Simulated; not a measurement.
Reaction (formal exchange of groups at the Si–H bond): `O[SiH](Cl)O[SiH2]Cl` + `C#CCCF` → `O[Si@@H](Cl)O[Si@H](F)Cl` + `C#CCC`

Gas-phase electronic energies from the program, PBE0-D4/def2-TZVP geometries. CCSD(T)/CBS adds triple-zeta CCSD(T) − MP2 to the extrapolated MP2 energy (def2 sets, frozen cores). Functionals use def2-TZVPP. One conformer a species, not always the lowest.

(1) Is it downhill or uphill in electronic energy at CCSD(T)/CBS, and by how much? (Estimate.)

(2) What do these levels give: PBE0-D4, ωB97X-V, B2PLYP, PBE, PBE0, MP2/def2-TZVPP, SCS-MP2/def2-TZVPP, CCSD/def2-TZVPP, CCSD(T)/def2-TZVPP, HF/def2-QZVPP, SCS-MP2/def2-QZVPP, HF/CBS(def2)? (An estimate is asked.)

Largest T1 diagnostic among the species: 0.011.

Results:

(1) Computed: Downhill: ΔE = -2.49 eV.

(2) Computed: PBE0-D4 -2.38, ωB97X-V -2.37, B2PLYP -2.46, PBE -2.32, PBE0 -2.38, MP2/def2-TZVPP -2.55, SCS-MP2/def2-TZVPP -2.49, CCSD/def2-TZVPP -2.46, CCSD(T)/def2-TZVPP -2.45, HF/def2-QZVPP -2.47, SCS-MP2/def2-QZVPP -2.52, HF/CBS(def2) -2.47 eV.

From PBE to PBE0 (25 % exact exchange), in def2-TZVPP and without D4, ΔE moves by −0.06 eV.

Wall-clock times of runs on species here: PBE0-D4/def2-TZVP vibrational analysis (2 runs), 62 s to 1.8 min each. They ran on 4 threads of Arm Neoverse V1 (where recorded). Some shared hosts; development build.
